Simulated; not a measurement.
`[F][AlH][Br]` + `F[C](F)F`• → `[F][Al][Br]`• + `FC(F)F`  (hydrogen abstraction from the Al–H bond)

Gas-phase electronic energies from the program, PBE0-D4/def2-TZVP geometries. CCSD(T)/CBS is the MP2 limit (def2-TZVPP, def2-QZVPP) plus CCSD(T) − MP2 in def2-TZVPP, frozen cores. This one scheme is used for every species. Open shells (•) are unrestricted, without spin–orbit coupling. For Br outer-core shells are correlated without core-valence functions, which leaves a few kJ/mol of doubt a bond. Scalar relativity is left out up to krypton.

```json
{"species": "`[F][AlH][Br]`", "MP2/def2-TZVPP energy (Eh)": "-2915.15729"}
{"species": "`F[C](F)F`•", "MP2/def2-TZVPP energy (Eh)": "-337.15512"}
{"species": "`[F][Al][Br]`•", "MP2/def2-TZVPP energy (Eh)": "-2914.52403"}
{"species": "`FC(F)F`", "MP2/def2-TZVPP energy (Eh)": "-337.83249"}
```

Problem. Work out ΔE.

Solution. ΔE = (-2914.52403) + (-337.83249) − (-2915.15729) − (-337.15512) = -0.04411 Eh = -115.8 kJ/mol. CCSD(T)/CBS gives -107.7 kJ/mol.

Problem. What do rigid-rotor, harmonic-oscillator terms from PBE0-D4/def2-TZVP frequencies (298.15 K, 1 bar) make of the CCSD(T)/CBS value? (Estimate.)

Solution. The program gave: ΔZPE = +15.3 kJ/mol, ΔH = -93.1 kJ/mol, ΔS = -4 J/(mol·K), ΔG = -92.0 kJ/mol. Open shells count their whole term as degenerate.

Largest T1 diagnostic among the species: 0.014.

Leaving LDA and LC-ωPBE aside and taking each functional with its dispersion term where it has one, the values, not all of them listed here, spread over 14.5 kJ/mol, from PBE-D4 to B97M-V. LDA lies −12.4 kJ/mol from PBE without D4. At CCSD(T), def2-SVP lies +9.1 kJ/mol from the extrapolated value and def2-TZVPP +0.9 kJ/mol. In def2-TZVPP, CCSD(T) changes the Hartree–Fock value by −18.8 kJ/mol (the triples alone add −2.2 kJ/mol) and MP2 changes it by −27.9 kJ/mol.

Wall-clock times of runs on species here (3 to 5 atoms): LC-wPBE/def2-TZVPP single point, 0.7 s on 4 threads; PBE0-D4/def2-TZVPP single point (4 runs), 0.6 to 1.8 s each on 2 to 4 threads; B97M-V/def2-TZVPP single point (4 runs), 1.6 to 6 s each on 2 to 4 threads; MP2/def2-QZVPP single point (3 runs), 2.8 to 6.5 s each on 2 threads; PBE0-D4/def2-TZVP relaxation (4 runs), 3.8 to 10 s each on 2 to 4 threads; CCSD(T)/def2-QZVPP single point, 44 s on 4 threads. The processor was Arm Neoverse V2 (where recorded). Some hosts were shared, and the program was a development build.
